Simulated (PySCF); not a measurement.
C2H2BF2N, SMILES FB1C=N[C@H]1F. The structure is a stationary point at PBE-D3(BJ)/def2-SVP. The structure was generated by enumeration; whether it is a known compound was not checked.

### Question
Give the equilibrium geometry at PBE-D3(BJ)/def2-SVP (PySCF confirms it by a frequency run) as Cartesian coordinates in Å. (The exact figures need the calculation; the answer reports its results.)

### Answer

```xyz
8

F      1.9536    -0.0773     0.0076
B      0.7265     0.2846     0.3553
C     -0.1252     1.5520     0.0898
N     -1.1196     0.7780    -0.2799
C     -0.6611    -0.5054     0.3679
F     -0.8106    -1.6054    -0.4307
H     -0.1303     2.6453    -0.0631
H     -1.2346    -0.6502     1.3071
```
